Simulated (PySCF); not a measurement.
**Telling isomers of C2H5F3OSi apart by NMR**

How the numbers were obtained: NMR shieldings at PBE0/pcSseg-1/GIAO, geometry: GFN2-xTB, in PySCF (single conformer, averaged over atoms made equivalent by symmetry, fast rotation or ring inversion, in vacuum, relativity neglected).

Referencing at the same level of theory: TMS for ¹H (31.72 ppm), ¹³C (186.93 ppm). Splittings of carbon signals by F and P are missing where no couplings were computed. Where no couplings were computed, multiplicities follow the n + 1 count of equivalent neighbours, and m marks all less simple cases (inequivalent or close neighbours, rings, F or P nearby). Shifts are as computed. Against solution values, carbons near 30 ppm lie about +3 ppm off and those near 130 ppm about +5 ppm. Of 1309 compounds with measured shifts, 239 miss one by over three times the rms of a fit or turn the order of signals round; such compounds aren't used in these exercises.

(1) Tabulate the signals of `FC(F)(F)OC[SiH3]`, `CO[Si](F)(F)CF`, `F[SiH2]OCC(F)F` and their relative energies.

(2) What is the quickest way to tell FC(F)(F)OC[SiH3] from CO[Si](F)(F)CF?

(3) What is the quickest way to tell CO[Si](F)(F)CF from F[SiH2]OCC(F)F?

(4) What is the quickest way to tell FC(F)(F)OC[SiH3] from F[SiH2]OCC(F)F?

Answers

(1) 
```tsv
SMILES	carbon types	δC	δH	E rel. (kcal/mol)
FC(F)(F)OC[SiH3]	1×C 1×CH2	131.6, 56.9	4.08 (m, 3H), 4.07 (m, 2H)	92.9
CO[Si](F)(F)CF	1×CH2 1×CH3	79.1, 54.9	5.02 (m, 2H), 4.17 (s, 3H)	0.0
F[SiH2]OCC(F)F	1×CH 1×CH2	124.0, 70.3	6.32 (m, 1H), 4.84 (m, 2H), 4.32 (m, 2H)	41.5
```

Energies are electronic energies at PBE0/pcSseg-1 on these geometries, without zero-point or thermal terms, each for the one conformer computed, which needn't be the lowest.

(2) Both give the same number of carbon signals, but DEPT or the intensities differ. The first has a CF3 carbon (C) at 131.6 ppm, the second a methyl carbon bonded to O (CH3) at 54.9 ppm. Their most deshielded carbons lie at 131.6 and 79.1 ppm. In the proton spectra the most deshielded non-exchanging signals are 4.08 (m, 3H) and 5.02 (m, 2H).

(3) Both give the same number of carbon signals, but DEPT or the intensities differ. The first has a methyl carbon bonded to O (CH3) at 54.9 ppm, the second an sp3 CH bonded to 2 F at 124.0 ppm. Their most deshielded carbons lie at 79.1 and 124.0 ppm. In the proton spectra the most deshielded non-exchanging signals are 5.02 (m, 2H) and 6.32 (m, 1H).

(4) Both give the same number of carbon signals, but DEPT or the intensities differ. The first has a CF3 carbon (C) at 131.6 ppm, the second an sp3 CH bonded to 2 F at 124.0 ppm. In the proton spectra the most deshielded non-exchanging signals are 4.08 (m, 3H) and 6.32 (m, 1H).

Cost: 3 timed runs behind this (PBE0/pcSseg-1 NMR shielding; inputs of 12 atoms) took 17 to 31 s of wall time each, on one thread of Arm Neoverse N1 or Arm Neoverse V1. The hosts were shared with other jobs, which can slow a run.
